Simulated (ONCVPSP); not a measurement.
Building the ONCV potential for Gd (Z = 64) (LDA (Perdew-Zunger), scalar-relativistic).

Input for ONCVPSP 4.0.1:

```
# ATOM AND REFERENCE CONFIGURATION
# atsym  z   nc   nv     iexc    psfile
  Gd 64.00   10    4        3      upf
#
#   n    l    f
    1    0    2.00
    2    0    2.00
    2    1    6.00
    3    0    2.00
    3    1    6.00
    3    2   10.00
    4    0    2.00
    4    1    6.00
    4    2   10.00
    5    0    2.00
    4    3    7.00
    5    1    6.00
    5    2    1.00
    6    0    1.00
#
# PSEUDOPOTENTIAL AND OPTIMIZATION
# lmax
    3
#
#   l,   rc,      ep,       ncon, nbas, qcut
    0    2.75    0.00    4    8    3.10
    1    1.75    0.00    4    7    4.40
    2    2.30    0.00    3    7    3.60
    3    1.10    0.00    4    9   13.60
#
# LOCAL POTENTIAL
# lloc, lpopt,  rc(5),   dvloc0
    3    5    1.10    0.00
#
# VANDERBILT-KLEINMAN-BYLANDER PROJECTORs
# l, nproj, debl
    0    1    3.10
    1    2    3.20
    2    3    1.10
    3    0    2.30
#
# MODEL CORE CHARGE
# icmod, fcfact, rcfact
    1    0.75    0.00
#
# LOG DERIVATIVE ANALYSIS
# epsh1, epsh2, depsh
   -3.00    5.00    0.02
#
# OUTPUT GRID
# rlmax, drl
    6.00    0.01
#
# TEST CONFIGURATIONS
# ncnf
    4
# nvcnf
#   n    l    f
    4
    4    3    7.00
    5    1    6.00
    5    2    1.00
    6    0    2.00
#
    4
    4    3    7.00
    5    1    6.00
    5    2    1.00
    6    0    0.00
#
    4
    4    3    7.00
    5    1    6.00
    5    2    0.00
    6    0    0.00
#
    4
    4    3    8.00
    5    1    6.00
    5    2    0.00
    6    0    1.00
#
```

Command:

```bash
oncvpsp.x < Gd.dat > Gd.out
```

Output (shortened: citation, most of the input echo, consistency checks and plot data are left out):

```
ONCVPSP  (Optimized Norm-Conservinng Vanderbilt PSeudopotential)
scalar-relativistic version 4.0.1

#   n    l    f        energy (Ha)
    1    0    2.00    -1.8398209E+03
    2    0    2.00    -3.0401778E+02
    2    1    6.00    -2.7068399E+02
    3    0    2.00    -6.7562913E+01
    3    1    6.00    -5.7236832E+01
    3    2   10.00    -4.3576078E+01
    4    0    2.00    -1.3777836E+01
    4    1    6.00    -1.0371848E+01
    4    2   10.00    -5.6595576E+00
    5    0    2.00    -2.0687482E+00
    4    3    7.00    -5.6315231E-01
    5    1    6.00    -1.2410231E+00
    5    2    1.00    -3.1777843E-01
    6    0    1.00    -3.5097565E-01

Reference configufation results
  iterations    31
  all-electron total energy (Ha)   -1.12633166D+04

Begin loop to  construct optimized pseudo wave functions
and semi-local pseudopoentials for all angular momenta

Calculating optimized projector #   1

 for l=   0

    Fraction of norm inside rc  0.227290
    Optimizing pswf for qcut=   3.11 a_B^-1,  ecut=   4.82 Ha
    Residual kinetic energy error=  4.12D-05 Ha
 ERROR pspot:  first pseudo wave function has node,          program will stop
 ERROR pspot: try changing psp parameters for this l
```

The run stopped because the optimised pseudo-wave of the first projector has a node, so the radial equation cannot be inverted for a potential.

The run took about 0.29 s on one core of a shared server CPU.
